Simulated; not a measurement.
Nd XXXI, configuration [Ne] 3s2 3p5 3d10 4s2 4d1 (not the ground configuration). Method: non-relativistic Kohn-Sham, r2SCAN, spin-unpolarised, spherical densities, point nucleus; meta-GGA in the generalised Kohn-Sham scheme; relativity is left out, which matters for an element this heavy; computed with a radial shooting solver on a logarithmic mesh with Libxc functionals.

Local quantities along the radius. ELF = 1/(1 + alpha^2) is the electron localisation function; alpha = (tau - tau_W)/tau_unif compares the Pauli kinetic energy density with that of the uniform gas; -r V(r) is the screened charge that the Kohn-Sham potential presents (atomic units); 4 pi r^2 rho is in e/bohr.

| r (bohr) | ELF | alpha | -r V(r) | 4 pi r^2 rho |
|---|---|---|---|---|
| 0.001208 | 1.000 | 0.02047 | 59.71 | 2.438 |
| 0.001535 | 1.000 | 0.02158 | 59.62 | 3.788 |
| 0.001952 | 0.999 | 0.02308 | 59.51 | 5.823 |
| 0.002501 | 0.999 | 0.02522 | 59.37 | 8.953 |
| 0.003179 | 0.999 | 0.02816 | 59.19 | 13.34 |
| 0.004042 | 0.999 | 0.03240 | 58.95 | 19.44 |
| 0.005179 | 0.998 | 0.03901 | 58.65 | 27.86 |
| 0.006584 | 0.998 | 0.04909 | 58.28 | 38.07 |
| 0.00837 | 0.996 | 0.06575 | 57.81 | 49.75 |
| 0.01073 | 0.991 | 0.09652 | 57.22 | 61.84 |
| 0.01363 | 0.977 | 0.1540 | 56.51 | 71.21 |
| 0.01733 | 0.931 | 0.2722 | 55.67 | 75.72 |
| 0.02221 | 0.777 | 0.5358 | 54.58 | 74.06 |
| 0.02824 | 0.493 | 1.014 | 53.20 | 68.76 |
| 0.0359 | 0.314 | 1.477 | 51.75 | 66.22 |
| 0.046 | 0.378 | 1.283 | 50.00 | 73.28 |
| 0.05848 | 0.605 | 0.8079 | 48.21 | 88.39 |
| 0.07434 | 0.740 | 0.5935 | 46.09 | 99.72 |
| 0.09526 | 0.671 | 0.7005 | 43.68 | 94.74 |
| 0.1211 | 0.425 | 1.163 | 41.16 | 79.35 |
| 0.1552 | 0.367 | 1.314 | 38.63 | 73.49 |
| 0.1973 | 0.605 | 0.8082 | 36.58 | 79.74 |
| 0.2508 | 0.750 | 0.5776 | 34.59 | 73.13 |
| 0.3214 | 0.621 | 0.7810 | 32.99 | 44.39 |
| 0.4086 | 0.212 | 1.929 | 31.76 | 19.95 |
| 0.5194 | 0.206 | 1.963 | 31.26 | 10.87 |
| 0.6656 | 0.473 | 1.055 | 31.03 | 5.840 |
| 0.8461 | 0.257 | 1.700 | 30.25 | 1.628 |
| 1.076 | 0.018 | 7.468 | 30.13 | 0.1746 |
| 1.378 | 0.000 | 85.03 | 30.06 | 0.005189 |

On this mesh the ELF has minima near r = 0.036, 0.14, 0.46 bohr, which separate the shells, and maxima near 0.074 (0.74), 0.25 (0.75), 0.67 (0.47).

The calculation behind this took 0.11 s (wall time) on one thread of Arm Neoverse N1. The host was shared with other jobs.
